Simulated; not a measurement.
```yaml
crystal:
  periodic: [false, false, false]
  atoms:
    - {symbol: Ni, position_ang: [-0.192527, 1.151572, -0.341196]}
    - {symbol: Si, position_ang: [0.300474, -0.241722, 1.182867]}
    - {symbol: Si, position_ang: [-0.107947, -0.909850, -0.841671]}
basis:
  gaussian: {orbitals: def2-TZVP, initial_orbitals: start.molden}
hamiltonian: {xc: pbe}
correlation: {method: rpa}
scf: {omitted_lower_state_checks: [starts]}
```

The file start.molden holds the orbitals of an earlier run on this structure, at another level or in another basis.

```sh
$ dft run in.yaml --threads 4 --pin off --events-out ev --progress --plain --max-ram 3916MiB
```

Shortened log:

```
Functional definition: PBE
879 factors; integrals over basis functions are off by at most 7.1e-4 eV
mean field evaluation 1: about -56783.3427 eV, gradient 1.1e1 eV
mean field evaluation 2: about -56783.5182 eV, gradient 6.6e-1 eV
mean field evaluation 4: about -56783.5305 eV, gradient 4.2e-1 eV
mean field evaluation 8: about -56783.5378 eV, gradient 1.3e-1 eV
mean field evaluation 16: about -56783.5391 eV, gradient 1.3e-3 eV
mean field evaluation 32: about -56783.5391 eV, gradient 6.2e-8 eV
mean field -56783.53906945 eV, -2086.7565715371 hartree, gradient 1.8e-8 eV, S^2 0.000000; 0 other end points of the search recorded, 0 dependent functions left out; unrestricted orbitals would lower it
15 core orbitals not correlated, not the lowest: weight in the atoms' cores, before any rotation towards them, 1.000 or more for the frozen orbitals, at most 0.000 for the correlated occupied ones
reference -56718.29381539 eV, -2084.3588526752 hartree; 13, 13 occupied and 91, 91 virtual orbitals, 879 factors
Error: the energy between an occupied orbital and the lowest state that it is excited into in its spin channel is -0.3667 eV and must be positive: a state without a gap has no random-phase energy
```

Q: Can the result of this run be used?

A: No. The run stopped with an error. The reference has no gap: an occupied orbital lies above an empty one, and the correlation energy can't be formed.

Cost: the calculation behind this (3 atoms in its input) lasted 7 s of wall time on 4 threads of Arm Neoverse V1. The host was shared with other jobs. The program was a development build.
